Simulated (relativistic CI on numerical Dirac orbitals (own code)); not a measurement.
**Calculated levels, Es91+**

Computed by Dirac-Coulomb-Breit CI, separate exchange-only KLI orbitals for each configuration, a model potential for QED, unscaled Slater integrals (own radial code, finite nucleus).

Configurations in the expansion (outside the closed core 1s2): 2s2 2p4, 2s 2p5, 2p6, 2s2 2p3 3s, 2s2 2p3 3p, 2s2 2p3 3d, 2p5 3s, 2p5 3p, 2p5 3d, 2s 2p4 3s, 2s 2p4 3p, 2s 2p4 3d, 2s2 2p3 4s, 2s2 2p3 4p, 2s2 2p3 4d, 2s2 2p3 4f, 2s2 2p2 3s2, 2s2 2p2 3s 3p, 2s2 2p3 5s, 2s2 2p2 3s 3d, 2s2 2p3 5p, 2s2 2p2 3p2, 2s2 2p3 5d, 2s2 2p3 5f, 2s2 2p3 5g, 2s2 2p2 3p 3d, 2s 2p4 4s, 2s 2p3 3s2, 2s2 2p2 3d2, 2s 2p4 4p, 2s 2p4 4d, 2s 2p4 4f, 2s 2p3 3s 3p, 2s 2p3 3s 3d, 2s 2p3 3p2, 2s 2p3 3p 3d. Levels of other configurations are missing.

```tsv
No.	Configuration	Term	J	E (eV)	%	Next component (%)	Lifetime (s)
41	2s 2p4(1S)<2S> 3s	3S	1	21666.4	66	20 5P	1.28e-15
42	2s 2p4(3P)<2P> 3s	1P	1	21679.0	36	34 3D	6.45e-16
43	2s 2p4(3P)<2P> 3s	3P	2	21693.5	59	20 1D	1.67e-15
44	2s 2p4(3P)<4P> 3p	3D°	3	21702.3	41	23 5D°	5.00e-16
45	2s 2p4(3P)<4P> 3p	5P°	2	21705.5	29	26 3P°	1.15e-15
46	2s 2p4(1S)<2S> 3s	1S	0	21730.8	66	34 3P	1.34e-15
47	2s 2p4(1S)<2S> 3p	3P°	1	21867.8	50	24 1P°	4.59e-16
48	2s 2p4(3P)<2P> 3p	3P°	1	21870.8	33	21 3D°	4.13e-16
49	2s 2p4(3P)<2P> 3p	3D°	2	21871.6	31	25 3F°	6.23e-16
50	2s 2p4(1S)<2S> 3p	3P°	0	21871.8	77	19 5D°	4.27e-15
51	2p3(2P°) 4s	3P°	2	22313.9	50	23 5S°	1.87e-15
52	2p3(2P°) 4s	1P°	1	22319.0	33	28 3D°	1.29e-15
53	2p3(2P°) 4p	3D	2	22394.8	26	22 1D	2.38e-15
54	2p3(2P°) 4p	3P	1	22395.4	33	19 5P	2.43e-15
55	2p3(4S°) 3p	5P	3	22771.0	55	23 3F	2.38e-14
56	2p3(4S°) 3p	3P	0	22772.6	100		2.22e-14
57	2p3(4S°) 3p	3P	2	22774.5	40	30 3D	2.36e-14
58	2p3(2D°) 3p	1P	1	22787.3	55	25 3D	2.32e-14
59	2p3(2D°) 3p	3F	4	22788.5	100		2.23e-14
60	2p3(2D°) 3p	3D	3	22790.3	72	25 1F	2.40e-14
61	2p3(2D°) 3p	3P	1	22854.9	79	9 1P	1.91e-14
62	2p3(2D°) 3p	1D	2	22864.5	52	31 3P	1.85e-14
63	2p3(2P°) 3p	3D	2	22901.9	43	36 1D	2.23e-14
64	2p3(2P°) 3p	3P	1	22902.1	52	27 3S	2.59e-14
65	2p3(2D°) 3d	3F°	2	22956.4	41	35 5D°	1.48e-15
66	2p3(4S°) 3d	5D°	1	22956.6	48	37 3D°	1.16e-15
67	2p3(2D°) 3d	3G°	3	22959.3	43	27 3D°	8.37e-16
68	2p3(4S°) 3d	5D°	0	22959.5	55	25 3P°	6.61e-16
69	2p3(2D°) 3d	3G°	4	22968.1	50	39 1G°	4.30e-14
70	2p3(2D°) 3d	3F°	3	22988.9	39	29 1F°	1.76e-16
71	2p3(2D°) 3d	3D°	2	22995.0	42	28 3P°	1.54e-16
72	2p3(2D°) 3d	3P°	1	23002.8	48	33 3S°	1.30e-16
73	2p3(2P°) 3d	3F°	2	23063.2	72	19 1D°	2.93e-15
74	2p3(2P°) 4p	3D	3	23074.2	51	23 5P	6.35e-15
75	2p3(4S°) 4p	3P	1	23075.5	34	29 1P	6.48e-15
76	2p3(2P°) 3d	3D°	1	23089.6	49	33 1P°	1.52e-16
77	2p3(2P°) 4p	3P	2	23089.7	46	22 1D	6.40e-15
78	2p3(2D°) 4p	3P	0	23105.5	67	33 1S	6.23e-15
79	2p3(2P°) 4d	3D°	2	23138.6	33	28 3F°	1.64e-15
80	2p3(2P°) 4d	3F°	3	23142.0	27	23 1F°	1.98e-15
81	2p3(2P°) 4d	3D°	1	23144.7	37	27 3P°	1.22e-15
82	2p3(2P°) 4d	3P°	0	23149.1	66	23 5D°	2.30e-15
83	2p3(2P°) 4d	3F°	4	23291.8	46	20 5D°	2.18e-15
84	2p3(4S°) 4d	3D°	2	23299.1	33	28 3P°	5.06e-16
85	2p3(4S°) 3d	5D°	4	23302.1	44	18 3G°	2.93e-14
86	2p3(2D°) 3d	3D°	3	23303.9	33	18 5D°	8.20e-16
87	2p3(2P°) 4d	3D°	3	23309.3	31	17 2s2 2p3 3d 3D°	3.68e-16
88	2p3(2P°) 4d	1P°	1	23315.3	30	29 3D°	3.50e-16
89	2p3(2D°) 3d	3F°	4	23323.3	64	27 1G°	2.06e-13
90	2p3(2P°) 4f	3F	3	23324.7	33	30 3G	1.02e-15
91	2p3(2D°) 3d	3G°	5	23325.0	100		9.70e-13
92	2p3(2P°) 4f	3F	2	23328.0	44	21 3D	9.97e-16
93	2p3(2P°) 4f	3G	4	23328.8	27	24 1G	9.73e-16
94	2p3(2P°) 4f	3D	1	23333.4	60	23 5F	9.97e-16
95	2p3(4S°) 3d	3D°	1	23335.4	52	24 1P°	3.60e-16
96	2p3(2D°) 3d	1S°	0	23344.2	57	42 3P°	3.91e-16
97	2s 2p4(3P)<4P> 3p	5D°	4	23355.1	59	28 3F°	9.01e-15
98	2s 2p4(3P)<4P> 3p	3D°	3	23355.7	44	32 5P°	1.21e-15
99	2p3(4S°) 3d	3D°	2	23362.4	63	15 3P°	1.56e-16
100	2s 2p4(3P)<4P> 3p	3S°	1	23366.0	21	20 3P°	2.75e-16
101	2p3(2D°) 3d	1F°	3	23379.2	45	38 3D°	1.78e-16
102	2p3(2D°) 3d	1D°	2	23379.6	51	37 3P°	1.52e-16
103	2p3(2D°) 3d	3S°	1	23380.4	22	20 1P°	2.35e-16
104	2p3(2P°) 4f	3F	4	23397.7	50	20 1G	9.86e-16
105	2p3(4S°) 4f	3F	3	23398.8	33	31 3D	1.00e-15
106	2p3(2P°) 4f	3G	5	23399.2	53	23 5F	1.01e-15
107	2p3(2P°) 4f	1D	2	23404.8	30	29 3D	9.97e-16
108	2s 2p4(3P)<4P> 3p	3P°	2	23421.2	43	19 1D°	7.89e-16
109	2p3(2P°) 3d	3P°	2	23431.9	46	35 3D°	3.05e-16
110	2p3(2P°) 3d	3F°	3	23436.0	44	33 1F°	3.00e-16
```

Energies count from the lowest computed level; ° marks odd parity; lifetimes are radiative, by E1, M1, E2, M2 decay to levels of this space only. Percentages are summed over parent terms; the parents shown are those of the largest component, closed shells are left out there, and <> holds an intermediate term.

The mean weight of the leading LS term, summed over parents, in these 70 levels is 48 %, and that of the leading jj configuration (from the same eigenvectors) 96 %, so jj coupling describes them better and the LS labels are nominal.

At this charge energies of transitions that change n are usually good to better than 1 %, and those within a shell (Δn = 0) to a few per cent.

LS names give the leading component of a level, which can be under half, so a name can repeat, a term be missing and a line seem to break the LS rules.

The run behind this took 4.5 s on one thread (processor not recorded).
